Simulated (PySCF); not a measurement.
## Two-component Hartree-Fock for Bk⁶²⁺ (berkelium, charge +62)

Start: [Ar] 3d10 4s2 4p5; 4p1/2 filled at m_j = +1/2; 4p3/2 filled at m_j = -3/2, -1/2, +1/2, +3/2. Calculated with PySCF 2.14 in an even-tempered Gaussian basis (16 s from 11 bohr⁻², ratio 2.8; 14 p from 15 bohr⁻², ratio 2.8; 8 d from 26 bohr⁻², ratio 2.8; 4 f from 64 bohr⁻², ratio 3): generalised Hartree-Fock with the X2C-1e Hamiltonian and a Gaussian nucleus; one run each with spin-orbit coupling (SO) screened by Boettger's factors, then bare. This is a chosen level, not necessarily the ground level.

```tsv
spinor shell	electrons	ε, screened SO (eV)	ε, bare SO (eV)	weight of nominal j (bare SO)	rms radius, bare SO (bohr)
1s1/2	2	-136122.1	-136116.4	1.000	0.0140
2s1/2	2	-29191.3	-29189.4	1.000	0.0569
2p1/2	2	-28314.9	-28424.1	1.000	0.0473
2p3/2	4	-23312.0	-23287.0	1.000	0.0577
3s1/2	2	-10204.4	-10203.9	1.000	0.144
3p1/2	2	-9816.2	-9842.1	1.000	0.136
3p3/2	4	-8591.3	-8585.0	1.000	0.155
3d3/2	4	-8016.7	-8034.6	1.000	0.133
3d5/2	6	-7773.8	-7763.0	1.000	0.138
4s1/2	2	-4844.5	-4844.3	1.000	0.301
4p1/2	1	-4690.3	-4698.8	1.000	0.291
4p3/2	4	-4277.3	-4275.2	1.000	0.314
```

| quantity | screened SO | bare SO |
| --- | --- | --- |
| E (hartree) | -28912.19394 | -28918.35140 |
| M_J | 1/2 | 1/2 |
| ⟨J²⟩ | 0.750 | 0.750 |
| ⟨L²⟩ | 2.220 | 2.233 |
| ⟨S²⟩ | 0.969 | 0.982 |

Each row is a mean over spinors that exchange with the open shell spreads, by up to 11.098 eV (3p1/2).

Breit and QED terms are absent; they matter most for the inner s and p1/2 levels.

Densities and radii are taken from the X2C orbitals without a picture-change correction, which distorts them close to the nucleus.
